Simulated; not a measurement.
The same substitution along the group B, Al, Ga, In.

Computed with an electronic-structure code on PBE0-D4/def2-TZVP structures; ΔE is electronic, products minus reactants. CCSD(T)/CBS adds triple-zeta CCSD(T) − MP2 to the extrapolated MP2 energy (def2 sets, frozen cores). This one scheme is used for every species. Functionals use def2-TZVPP. Elements past krypton have def2 core potentials. For Ga, In outer-core shells are correlated without core-valence functions, which leaves a few kJ/mol of doubt a bond. Scalar relativity is left out up to krypton. One conformer a species, not always the lowest.

```tsv
reaction	r2SCAN-D4 (kJ/mol)
`BN(C)C` + `C[SiH2]O` → `CO[SiH2]C` + `BNC`	31
`C[N](C)[AlH2]` + `C[SiH2]O` → `CO[SiH2]C` + `C[NH][AlH2]`	26
`C[N](C)[GaH2]` + `C[SiH2]O` → `CO[SiH2]C` + `C[NH][GaH2]`	28
`C[N](C)[InH2]` + `C[SiH2]O` → `CO[SiH2]C` + `C[NH][InH2]`	28
```

(1) Give the CCSD(T)/CBS values in the same order. (Estimate.)

Largest T1 diagnostic: 0.017, for `C[N](C)[InH2]`.

Answers

(1) The calculation gave: 35, 28, 30, 31 kJ/mol.

Wall-clock times of runs on species here: PBE0-D4/def2-TZVP vibrational analysis (10 runs), 28 s to 5.2 min each. They ran on 2 to 4 threads of Arm Neoverse V1 or Arm Neoverse V2 (where recorded). Some shared hosts; development build.
